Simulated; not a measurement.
The numbers below are computed, except where a source is named.
Md64+, configuration [Kr] 4d1. Code: a radial shooting solver on a logarithmic mesh with Libxc functionals. Model: scalar-relativistic Kohn-Sham, PBE, spin-unpolarised, spherical densities, point nucleus.

Unscreened Slater integrals over Kohn-Sham orbitals (cm^-1).

| integral | value |
|---|---|
| F0(4d,4d) | 740470 |
| F2(4d,4d) | 374930 |
| F4(4d,4d) | 256020 |
| F0(4d,4p) | 735380 |
| F2(4d,4p) | 373310 |
| G1(4d,4p) | 460950 |
| G3(4d,4p) | 296560 |
| F0(4d,4s) | 757430 |
| G2(4d,4s) | 375150 |
| F0(4d,3d) | 942530 |
| F2(4d,3d) | 291290 |
| F4(4d,3d) | 148810 |
| G0(4d,3d) | 91206 |
| G2(4d,3d) | 119050 |
| G4(4d,3d) | 94640 |
| F0(4p,4p) | 733010 |
| F2(4p,4p) | 378350 |
| F0(4p,4s) | 754030 |
| G1(4p,4s) | 498230 |
| F0(4p,3d) | 925160 |
| F2(4p,3d) | 274340 |
| G1(4p,3d) | 88328 |
| G3(4p,3d) | 90311 |
| F0(4s,4s) | 778310 |
| F0(4s,3d) | 966920 |
| G2(4s,3d) | 98975 |
| F0(3d,3d) | 1650200 |
| F2(3d,3d) | 846930 |
| F4(3d,3d) | 546410 |

Derived for the open shells (J is the average intra-shell exchange parameter used in DFT+U). 4d: Racah B = F2/49 - 5 F4/441 = 4749 cm^-1, C = 35 F4/441 = 20320 cm^-1, C/B = 4.28, F4/F2 = 0.683, J = (F2 + F4)/14 = 45070 cm^-1.

The run behind this took 0.12 s on one thread (processor not recorded).
